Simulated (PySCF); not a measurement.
Ga(Cl)3(OH2) (Cl3GaH2O), SMILES O.[Cl][Ga]([Cl])[Cl] (of its parts, which are bonded in the computed structure), neutral, multiplicity 1.

The structure is a stationary point at B3LYP-D3(BJ)/def2-SVP. The structure was generated by enumeration; whether it is a known compound was not checked.

The numbers are results of ωB97X/def2-TZVP in PySCF, not measurements.

Symmetry labels are those of the subgroup Cs that the program uses (full group Cs).

Computed valence orbital energies around the gap with their symmetry:
| orbital | symmetry | energy (eV) |
|---|---|---|
| HOMO−7 | A" | -13.18 |
| HOMO−6 | A' | -13.07 |
| HOMO−5 | A' | -12.07 |
| HOMO−4 | A" | -11.81 |
| HOMO−3 | A' | -11.75 |
| HOMO−2 | A" | -11.62 |
| HOMO−1 | A' | -11.58 |
| HOMO | A" | -11.36 |
| LUMO | A' | 0.87 |
| LUMO+1 | A' | 1.67 |
| LUMO+2 | A' | 3.08 |
| LUMO+3 | A" | 3.55 |
